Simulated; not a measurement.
Task: Name a neutral molecule of C, Ge, S, Si and H with HOMO energy (PBE0/def2-TZVPP) between -7.15 and -6.85 eV and HOMO energy (B3LYP/def2-TZVPP) between -7.05 and -6.75 eV (PBE0-D4/def2-TZVP geometry).

Result: `C[SiH2][GeH2][SH]` (-7.02 eV, -6.78 eV); `[CH2]1[SiH2][S][GeH2]1` (-7.14 eV, -6.90 eV); `[SiH3]S[CH2][GeH3]` (-7.04 eV, -6.80 eV); `[CH3][GeH]([SiH3])[SH]` (-6.99 eV, -6.76 eV). Other molecules can fit too; these were computed, each in one conformer that needn't be the lowest.

B3LYP here is the variant with VWN-RPA as its local correlation; programs differ in this.

Wall-clock times of runs on species here: PBE0-D4/def2-TZVP vibrational analysis (2 runs), 1.7 to 3.5 min each. They ran on 4 threads (processor not recorded). Development build of the program.
